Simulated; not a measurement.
Reaction (redistribution): `N[Si](N)(F)F` + `C=C[SiH2][SiH2]F` → `C=C[Si](N)(N)F` + `F[SiH2][SiH2]F`

Calculated with an electronic-structure code (gas phase, PBE0-D4/def2-TZVP geometries, no zero-point term in ΔE). CCSD(T)/CBS is the MP2 limit (def2-TZVPP, def2-QZVPP) plus CCSD(T) − MP2 in def2-TZVPP, frozen cores. This one scheme is used for every species. DFT in def2-TZVPP. B3LYP here is the variant with VWN-RPA as its local correlation; programs differ in this. One conformer a species, not always the lowest.

```json
{"level": "PBE0-D4", "ΔE (kcal/mol)": "9.9", "difference from CCSD(T)/CBS": "0.5"}
{"level": "B3LYP-D4", "ΔE (kcal/mol)": "8.8", "difference from CCSD(T)/CBS": "-0.6"}
{"level": "ωB97X-V", "ΔE (kcal/mol)": "8.8", "difference from CCSD(T)/CBS": "-0.6"}
{"level": "PBE0", "ΔE (kcal/mol)": "9.9", "difference from CCSD(T)/CBS": "0.5"}
{"level": "CCSD/def2-TZVPP", "ΔE (kcal/mol)": "9.6", "difference from CCSD(T)/CBS": "0.2"}
{"level": "CCSD(T)/def2-TZVPP", "ΔE (kcal/mol)": "9.7", "difference from CCSD(T)/CBS": "0.3"}
{"level": "HF/def2-QZVPP", "ΔE (kcal/mol)": "9.2", "difference from CCSD(T)/CBS": "-0.2"}
{"level": "MP2/def2-QZVPP", "ΔE (kcal/mol)": "9.4", "difference from CCSD(T)/CBS": "0.0"}
{"level": "HF/CBS(def2)", "ΔE (kcal/mol)": "9.2", "difference from CCSD(T)/CBS": "-0.2"}
{"level": "MP2/CBS(def2)", "ΔE (kcal/mol)": "9.3", "difference from CCSD(T)/CBS": "-0.1"}
{"level": "CCSD(T)/CBS", "ΔE (kcal/mol)": "9.4", "difference from CCSD(T)/CBS": "0"}
```

Largest T1 diagnostic among the species: 0.012.

CCSD(T)/CBS has its own doubt, a few kJ/mol and more with outer-core shells, so smaller differences from it don't rank the levels.

Wall times of runs on species here (8 to 13 atoms): PBE0-D4/def2-TZVPP single point (4 runs), 2.9 to 12 s each on 2 to 4 threads, plus one NVIDIA H100 GPU for one of the runs; PBE0-D4/def2-TZVP vibrational analysis (2 runs), 3.4 to 6.4 min each on 4 threads. They ran on various AMD EPYC and Arm Neoverse processors. The hosts and some GPUs were shared, so the times are rough. The program was a development build.
